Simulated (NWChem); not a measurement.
System: C2H4BNO2; SMILES NB1OC=CO1

NWChem input:

```
start job
memory heap 200 mb stack 700 mb global 900 mb
geometry units angstroms noautosym nocenter noautoz
  N      0.000000     0.000000    -2.080729
  B      0.000000     0.000000    -0.681702
  O      0.000000    -1.139573     0.114802
  C      0.000000    -0.669890     1.401109
  C      0.000000     0.669890     1.401109
  O      0.000000     1.139573     0.114802
  H      0.000000     0.852266    -2.620115
  H      0.000000    -0.852266    -2.620115
  H      0.000000    -1.390292     2.215865
  H      0.000000     1.390292     2.215865
end
basis spherical
  N library 6-31g*
  B library 6-31g*
  O library 6-31g*
  C library 6-31g*
  H library 6-31g*
end
dft
  xc hfexch
  iterations 150
  mulliken
end
task dft energy
esp
  recalculate
  probe 0.07
  range 0.3
  factor 1.0
  spacing 0.02
end
task esp
```

Excerpt of the output:

```
             Northwest Computational Chemistry Package (NWChem) 7.3.0
             --------------------------------------------------------

                             Geometry "geometry" -> ""
                             -------------------------

 Output coordinates in angstroms (scale by  1.889725989 to convert to a.u.)

  No.       Tag          Charge          X              Y              Z
 ---- ---------------- ---------- -------------- -------------- --------------
    1 N                    7.0000     0.00000000     0.00000000    -2.08072900
    2 B                    5.0000     0.00000000     0.00000000    -0.68170200
    3 O                    8.0000     0.00000000    -1.13957300     0.11480200
    4 C                    6.0000     0.00000000    -0.66989000     1.40110900
    5 C                    6.0000     0.00000000     0.66989000     1.40110900
    6 O                    8.0000     0.00000000     1.13957300     0.11480200
    7 H                    1.0000     0.00000000     0.85226600    -2.62011500
    8 H                    1.0000     0.00000000    -0.85226600    -2.62011500
    9 H                    1.0000     0.00000000    -1.39029200     2.21586500
   10 H                    1.0000     0.00000000     1.39029200     2.21586500

 Effective nuclear repulsion energy (a.u.)     221.7199587171

  xc_inp: hfexch multiplicative factor not found.

                                 NWChem DFT Module
                                 -----------------

 Summary of "ao basis" -> "ao basis" (spherical)
 ------------------------------------------------------------------------------
       Tag                 Description            Shells   Functions and Types
 ---------------- ------------------------------  ------  ---------------------
 N                           6-31g*                  6       14   3s2p1d
 B                           6-31g*                  6       14   3s2p1d
 O                           6-31g*                  6       14   3s2p1d
 C                           6-31g*                  6       14   3s2p1d
 H                           6-31g*                  2        2   2s

            General Information
            -------------------
          SCF calculation type: DFT
          Wavefunction type:  closed shell.
          No. of atoms     :    10
          No. of electrons :    44
           Alpha electrons :    22
            Beta electrons :    22
          Charge           :     0
          Spin multiplicity:     1
          Use of symmetry is: off; symmetry adaption is: off
          Maximum number of iterations: 150
          AO basis - number of functions:    92
                     number of shells:    44
          Convergence on energy requested:  1.00D-06
          Convergence on density requested:  1.00D-05
          Convergence on gradient requested:  5.00D-04

              XC Information
              --------------
                     Hartree-Fock (Exact) Exchange  1.000

      Superposition of Atomic Density Guess
      -------------------------------------

 Sum of atomic energies:        -305.64196966

      Non-variational initial energy
      ------------------------------

 Total energy =    -309.046541
 1-e energy   =    -855.623443
 2-e energy   =     324.856943
 HOMO         =      -0.218637
 LUMO         =       0.087752

     ---------------------------------------------
      Total Density - Mulliken Population Analysis
     ---------------------------------------------

    Atom       Charge   Shell Charges
 -----------   ------   -------------------------------------------------------
    1 N    7     8.09   2.00  0.80  2.68  0.80  1.80  0.01
    2 B    5     4.02   2.00  0.52  1.08  0.18  0.09  0.15
    3 O    8     8.68   2.00  0.93  3.05  0.89  1.80  0.02
    4 C    6     5.92   2.00  0.71  1.80  0.50  0.85  0.06
    5 C    6     5.92   2.00  0.71  1.80  0.50  0.85  0.06
    6 O    8     8.68   2.00  0.93  3.05  0.89  1.80  0.02
    7 H    1     0.56   0.41  0.15
    8 H    1     0.56   0.41  0.15
    9 H    1     0.78   0.46  0.32
   10 H    1     0.78   0.46  0.32

   convergence    iter        energy       DeltaE   RMS-Dens  Diis-err
 ---------------- ----- ----------------- --------- --------- ---------
 d= 0,ls=0.0,diis     1   -306.9403112746 -5.29D+02  6.00D-03  6.92D-01
 d= 0,ls=0.0,diis     2   -307.0156785948 -7.54D-02  2.37D-03  1.32D-01
 d= 0,ls=0.0,diis     3   -307.0288274321 -1.31D-02  8.32D-04  1.04D-02
 d= 0,ls=0.0,diis     4   -307.0301336576 -1.31D-03  1.74D-04  2.32D-04
 d= 0,ls=0.0,diis     5   -307.0301697330 -3.61D-05  4.86D-05  3.23D-05
  Resetting Diis
 d= 0,ls=0.0,diis     6   -307.0301743319 -4.60D-06  1.80D-05  1.44D-06
 d= 0,ls=0.0,diis     7   -307.0301747690 -4.37D-07  3.44D-06  1.32D-07

         Total DFT energy =     -307.030174768975
      One electron energy =     -859.532695493575
           Coulomb energy =      369.733006128776
    Exchange-Corr. energy =      -38.950444121270
 Nuclear repulsion energy =      221.719958717095

 Numeric. integr. density =        0.000000000000

                       DFT Final Molecular Orbital Analysis
                       ------------------------------------

 Vector   20  Occ=2.000000D+00  E=-5.218612D-01
              MO Center= -4.3D-15, -3.3D-13,  1.9D-01, r^2= 1.9D+00
   Bfn.  Coefficient  Atom+Function         Bfn.  Coefficient  Atom+Function
  ----- ------------  ---------------      ----- ------------  ---------------
    31      0.435369   3 O  px               73     -0.435369   6 O  px
    35      0.334225   3 O  px               77     -0.334225   6 O  px
    45      0.096175   4 C  px               59     -0.096175   5 C  px
    49      0.063973   4 C  px               63     -0.063973   5 C  px
    24     -0.033691   2 B  d -2

 Vector   21  Occ=2.000000D+00  E=-4.331016D-01
              MO Center=  1.1D-17, -3.4D-15, -1.6D+00, r^2= 2.1D+00
   Bfn.  Coefficient  Atom+Function         Bfn.  Coefficient  Atom+Function
  ----- ------------  ---------------      ----- ------------  ---------------
     3      0.528860   1 N  px                7      0.467137   1 N  px
    17      0.146626   2 B  px               45     -0.125950   4 C  px
    59     -0.125950   5 C  px               49     -0.092522   4 C  px
    63     -0.092522   5 C  px               21      0.063778   2 B  px
    31     -0.038558   3 O  px               73     -0.038558   6 O  px

 Vector   22  Occ=2.000000D+00  E=-3.176672D-01
              MO Center=  6.5D-16, -1.5D-14,  8.4D-01, r^2= 2.6D+00
   Bfn.  Coefficient  Atom+Function         Bfn.  Coefficient  Atom+Function
  ----- ------------  ---------------      ----- ------------  ---------------
    45      0.341043   4 C  px               59      0.341043   5 C  px
    49      0.284330   4 C  px               63      0.284330   5 C  px
    31     -0.233799   3 O  px               73     -0.233799   6 O  px
    35     -0.226697   3 O  px               77     -0.226697   6 O  px
     7      0.187014   1 N  px                3      0.178146   1 N  px

 Vector   23  Occ=0.000000D+00  E= 2.070371D-01
              MO Center=  2.7D-17,  4.0D-15,  1.4D+00, r^2= 2.2D+00
   Bfn.  Coefficient  Atom+Function         Bfn.  Coefficient  Atom+Function
  ----- ------------  ---------------      ----- ------------  ---------------
    49      0.752061   4 C  px               63     -0.752061   5 C  px
    45      0.378223   4 C  px               59     -0.378223   5 C  px
    35     -0.237506   3 O  px               77      0.237506   6 O  px
    31     -0.153926   3 O  px               73      0.153926   6 O  px

[...]

                     NWChem Electrostatic Potential Fit Module
                     -----------------------------------------

 Atom parameters

 Number of atoms is                                   10
 Number of basis functions is                         92

 Grid parameters

 Maximum number of grid points is                  38653
 Number of grid points is                          38652
 Grid range                                     0.300000 nm
 Grid spacing                                   0.020000 nm
 Probe radius                                   0.070000 nm
 Atom radius factor                             1.000000

 Atomic radii

    1    0.100000
    5    0.158000
    6    0.147000
    7    0.140000
    8    0.136000
 FASTESP  F
  using M.O. file = ./job.movecs

    Atom              Coordinates                           Charge

                                                  ESP

    1 N     0.000000    0.000000   -0.208073   -1.186590
    2 B     0.000000    0.000000   -0.068170    1.013159
    3 O     0.000000   -0.113957    0.011480   -0.431627
    4 C     0.000000   -0.066989    0.140111   -0.077193
    5 C     0.000000    0.066989    0.140111   -0.073393
    6 O     0.000000    0.113957    0.011480   -0.432055
    7 H     0.000000    0.085227   -0.262012    0.426336
    8 H     0.000000   -0.085227   -0.262012    0.427584
    9 H     0.000000   -0.139029    0.221587    0.167384
   10 H     0.000000    0.139029    0.221587    0.166397
                                            ------------
                                                0.000000

 Dipole moment                                  0.055932

 Quadrupole moment Qxx                         -9.089759
                   Qyy                         -8.272972
                   Qzz                         17.362731

 RMS deviation kJ/mol                           0.076040

 RRMS %                                        35.403181
```

Level: Hartree-Fock/6-31G* (spherical d). Coordinates come from a PBE0/def2-SVP optimisation.
